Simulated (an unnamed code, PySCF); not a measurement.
CH3GeNO (SMILES O=C=[N][GeH3]), singlet, geometry from GFN2-xTB. Base run: CASSCF(6,4)/6-31G (PySCF).

Here is a job for PySCF.
```python
from pyscf import gto, scf, mcscf
import numpy

mol = gto.M(
    atom='''
Ge   -1.106318   -0.058909   -0.012907
N     0.672749    0.035822    0.007849
C     1.858375    0.098955    0.021681
O     3.012279    0.160398    0.035143
H    -1.508030   -0.572885    1.329525
H    -1.590751    1.330066   -0.265377
H    -1.456754   -0.999753   -1.117296
''',
    basis='6-31g',
    charge=0,
    spin=0,
    verbose=4,
)

mf = scf.RHF(mol)
mf.kernel()
mc = mcscf.CASSCF(mf, 4, 6)
mc.fix_spin_(ss=0.0)
mc.kernel()
occ = numpy.linalg.eigvalsh(mc.fcisolver.make_rdm1(mc.ci, mc.ncas, mc.nelecas))[::-1]
ss = mc.fcisolver.spin_square(mc.ci, mc.ncas, mc.nelecas)[0]
print('natural occupations', occ.round(4), ' <S^2>', round(ss, 4))
```

Programs used: unnamed code, PySCF; a row that names a program was run with it.

Variants of this job, named by their change:

```json
[
 {"change": "base", "ΔE vs base (mEh)": "0.000", "natural occupations": "2.00 2.00 1.98 0.02", "<S^2> of the state": "0.00"},
 {"change": "active space = 2 electrons, 3 orbitals", "ΔE vs base (mEh)": "-5.721", "natural occupations": "1.97 0.03 0.00", "<S^2> of the state": "0.00"},
 {"change": "orbitals = fixed (CASCI)", "ΔE vs base (mEh)": "14.513", "natural occupations": "2.00 2.00 2.00 0.00", "<S^2> of the state": "0.00"},
 {"change": "code = unnamed; correction = SC-NEVPT2, all electrons", "ΔE vs base (mEh)": "-583.1", "natural occupations": "-", "<S^2> of the state": "-"},
 {"change": "active space = 4 electrons, 4 orbitals", "ΔE vs base (mEh)": "-17.155", "natural occupations": "1.98 1.97 0.03 0.02", "<S^2> of the state": "0.00"},
 {"change": "active space = 4 electrons, 3 orbitals", "ΔE vs base (mEh)": "-7.466", "natural occupations": "1.99 1.97 0.04", "<S^2> of the state": "0.00"},
 {"change": "conv_tol = 1e-5", "ΔE vs base (mEh)": "0.060", "natural occupations": "2.00 2.00 1.98 0.02", "<S^2> of the state": "0.00"},
 {"change": "state_average = 2 states", "ΔE vs base (mEh)": "19.871", "natural occupations": "-", "<S^2> of the state": "-"},
 {"change": "start = MP2 natural orbitals", "ΔE vs base (mEh)": "-8.163", "natural occupations": "2.00 1.99 1.97 0.04", "<S^2> of the state": "0.00"},
 {"change": "solver = newton", "ΔE vs base (mEh)": "0.000", "natural occupations": "2.00 2.00 1.98 0.02", "<S^2> of the state": "0.00"},
 {"change": "correction = SC-NEVPT2", "ΔE vs base (mEh)": "-549.2", "natural occupations": "2.00 2.00 1.98 0.02", "<S^2> of the state": "0.00"}
]
```

Active orbitals are taken around the Fermi level unless the row says otherwise; CASSCF can end in different local minima, and two programs can end on different orbitals. State-averaged rows give the lowest state.
